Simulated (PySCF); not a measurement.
# Deuteron quadrupole couplings in W(IH)(CO)5

W(IH)(CO)5, C8H4N2O5W (singlet state).
Geometry (PBE0-D3(BJ)/def2-SVP, Å), atoms numbered from 1 in this order:
```xyz
20
C8H4N2O5W angstrom
W     -0.003    0.000   -1.394
C     -0.007    0.000    0.839
N     -0.676   -0.818    1.685
C     -0.442   -0.524    3.011
C      0.416    0.528    3.013
N      0.658    0.819    1.687
H     -1.280   -1.556    1.346
H     -0.892   -1.077    3.831
H      0.863    1.081    3.834
H      1.261    1.559    1.350
C      0.001   -0.005   -3.428
O      0.002   -0.009   -4.578
C      2.056    0.012   -1.383
O      3.204    0.027   -1.379
C     -2.062   -0.007   -1.391
O     -3.210   -0.016   -1.392
C     -0.014    2.058   -1.394
O     -0.015    3.206   -1.393
C      0.004   -2.057   -1.386
O      0.000   -3.206   -1.379
```

Level: PBE0/pcSseg-1 (def2-TZVP on W) (PySCF, non-relativistic but for the core potentials past Kr); Q(2H) = 0.00286 b; rigid geometry, the same for H and D, with no vibrational averaging.

**Question.** Tabulate Vzz, the asymmetry η and χzz = 234.96 MHz × Q × Vzz for every hydrogen position.

**Answer.** 
| atom | bonded to | bond length (Å) | Vzz (au) | η | χzz (kHz) |
| --- | --- | --- | --- | --- | --- |
| H7 | N3 | 1.012 | 0.3887 | 0.14 | 261 |
| H8 | C4 | 1.086 | 0.3137 | 0.11 | 211 |
| H9 | C5 | 1.086 | 0.3137 | 0.11 | 211 |
| H10 | N6 | 1.012 | 0.3887 | 0.14 | 261 |

**Question.** Average by the element that carries the hydrogen.

**Answer.** on N: 261 kHz over 2 positions, mean bond length 1.012 Å; on C: 211 kHz over 2 positions, mean bond length 1.086 Å.

**Question.** Give the 2H NMR doublet splittings at H7 for a magnetic field along the z, y and x axes of the gradient: 3χ/2, 3χ(1 + η)/4, 3χ(1 − η)/4.

**Answer.** With |χ| = 261.2 kHz and η = 0.139: 392, 223 and 169 kHz, to first order and without motion.

Isolated species at its PBE0-D3(BJ)/def2-SVP geometry, gas phase. Atoms past krypton carry effective core potentials; spin–orbit coupling is left out. With so small a basis the couplings can be 20 % off.

These values come from a run that also computed NMR shieldings. Hardware: 2 threads, Intel Xeon 6975P-C (x86_64), shared host with 192 logical CPUs at a one-minute load of 77. Cost: 94 s wall, 3.4 min CPU (with the writing of density and orbital grids), 2.5 GiB resident at most.
